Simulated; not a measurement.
Reaction (substitution at a C–Zn bond): `C[CH](F)[ZnH]` + `OCF` → `CC(F)OCF` + `[ZnH2]`

Computed with an electronic-structure code on PBE0-D4/def2-TZVP structures; ΔE is electronic, products minus reactants. CBS: MP2 limit from def2 TZ/QZ plus the TZ coupled-cluster correction, frozen cores. Scalar relativity is left out up to krypton. One conformer a species, not always the lowest.

`C[CH](F)[ZnH]`:

Cartesian coordinates in Å:
```
C -0.534 0.722 0.714
C 0.551 0.153 -0.169
F 0.733 1.028 -1.266
Zn 0.219 -1.643 -0.938
H -1.502 0.751 0.209
H -0.642 0.107 1.612
H -0.288 1.741 1.030
H 1.501 0.169 0.377
H -0.038 -3.027 -1.569
```

`OCF`:

```xyz
6

O     0.103   -0.650   -0.859
C    -0.157    0.290    0.103
F     1.013    0.801    0.628
H     0.457   -1.441   -0.442
H    -0.725   -0.111    0.950
H    -0.692    1.110   -0.380
```

`CC(F)OCF`:

Z-matrix (Å, degrees):
```
C
C 1 1.497
H 1 1.090 2 109.8
H 1 1.090 2 109.9 3 -120.1
H 1 1.091 2 109.5 3 119.7
F 2 1.385 1 109.6 3 177.8
O 2 1.390 1 108.9 3 -63.4
H 2 1.095 1 113.0 3 59.9
C 7 1.378 2 114.9 1 169.2
F 9 1.377 7 110.5 2 -75.2
H 9 1.090 7 107.1 2 167.3
H 9 1.094 7 112.0 2 44.3
```

`[ZnH2]`:

```xyz
3

Zn    0.000    0.000    0.000
H    -1.088    0.602   -0.916
H     1.088   -0.602    0.916
```

```json
{"species": "`C[CH](F)[ZnH]`", "MP2/def2-TZVPP energy (Eh)": "-1957.03229"}
{"species": "`OCF`", "MP2/def2-TZVPP energy (Eh)": "-214.66852"}
{"species": "`CC(F)OCF`", "MP2/def2-TZVPP energy (Eh)": "-392.24853"}
{"species": "`[ZnH2]`", "MP2/def2-TZVPP energy (Eh)": "-1779.45704"}
```

Q: Work out ΔE.

A: ΔE = (-392.24853) + (-1779.45704) − (-1957.03229) − (-214.66852) = -0.00476 Eh = -0.13 eV. CCSD(T)/CBS gives -0.12 eV.

Largest T1 diagnostic among the species: 0.016.

From PBE to PBE0 (25 % exact exchange), in def2-TZVPP and without D4, ΔE moves by −0.07 eV. In def2-TZVPP, CCSD(T) changes the Hartree–Fock value by +0.18 eV (the triples alone add +0.01 eV) and MP2 by +0.25 eV.

Wall times of runs on species here (3 to 12 atoms): PBE0-D4/def2-TZVPP single point (4 runs), 0.75 to 2.6 s each; PBE0-D4/def2-TZVP relaxation (4 runs), 3.4 to 23 s each; PBE0-D4/def2-TZVP vibrational analysis (3 runs), 9 s to 2.6 min each; CCSD(T)/def2-TZVPP single point (2 runs), 7.5 s to 3.1 min each. They ran on 2 to 4 threads of AMD EPYC 7R43 (where recorded). Some hosts were shared, so the times are rough. The program was a development build.
